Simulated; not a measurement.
Reactions of ClFH4OSi2, SMILES `O[SiH2][SiH](F)Cl`.

Computed with an electronic-structure code on PBE0-D4/def2-TZVP structures; ΔE is electronic, products minus reactants. CBS: MP2 limit from def2 TZ/QZ plus the TZ coupled-cluster correction, frozen cores. This one scheme is used for every species, atoms too. DFT in def2-TZVPP. No spin–orbit coupling; open shells (•) take unrestricted orbitals. Spin–orbit coupling would lower the free atoms: a little for Cl, F, O, Si. Bonds to Ge are less sure, by a few kJ/mol each and by 10 to 20 or more in all where they break to atoms, as the def2 sets lack core-valence functions. Scalar relativity is left out up to krypton. Each species was taken in one conformer, which may not be the lowest.

```csv
reaction,CCSD(T)/CBS(def2) (kcal/mol)
`O[SiH2][SiH](F)Cl` → `O[SiH2]F` + `[SiH]Cl`,?
`O[SiH2][SiH](F)Cl` → Cl• + F• + 4 H• + O• + 2 Si•,748.2
`O[SiH2][SiH](F)Cl` → `O[SiH]` + `F[SiH2]Cl`,40.6
`O[SiH2][SiH](F)Cl` + H₂O → `O[SiH2][SiH](O)Cl` + H–F,8.9
`O[SiH2][SiH](F)Cl` + H₂ → `O[SiH2][SiH2]F` + HCl,21.3
`O[SiH2][SiH](F)Cl` + `[SH][GeH3]` → `O[SiH2][GeH2][SH]` + `F[SiH2]Cl`,?
`O[SiH2][SiH](F)Cl` + CH₄ → `C[SiH](Cl)[SiH2]O` + H–F,31.2
`O[SiH2][SiH](F)Cl` + H₂O → `O[SiH2][SiH](O)F` + HCl,?
`O[SiH2][SiH](F)Cl` → `O[SiH](F)[SiH2]Cl`,-3.9
`O[SiH2][SiH](F)Cl` + `CBC` → `CBC[SiH2]O` + `F[SiH2]Cl`,-7.8
```

(1) Fill in the missing values. (An estimate is asked.)

Largest T1 diagnostic: 0.016, for `O[SiH]`.

Answers

(1) The program gave: `O[SiH2][SiH](F)Cl` → `O[SiH2]F` + `[SiH]Cl`: +39.5 kcal/mol; `O[SiH2][SiH](F)Cl` + `[SH][GeH3]` → `O[SiH2][GeH2][SH]` + `F[SiH2]Cl`: -5.8 kcal/mol; `O[SiH2][SiH](F)Cl` + H₂O → `O[SiH2][SiH](O)F` + HCl: -0.4 kcal/mol.

Wall times of runs on species here (2 to 14 atoms): PBE0-D4/def2-TZVPP single point (19 runs), 0.05 to 4.8 s each; PBE0-D4/def2-TZVP vibrational analysis (14 runs), 0.15 s to 3 min each. They ran on 2 to 4 threads of various AMD EPYC, Arm Neoverse and Intel Xeon processors (where recorded). Some hosts were shared with other jobs. The program was a development build.
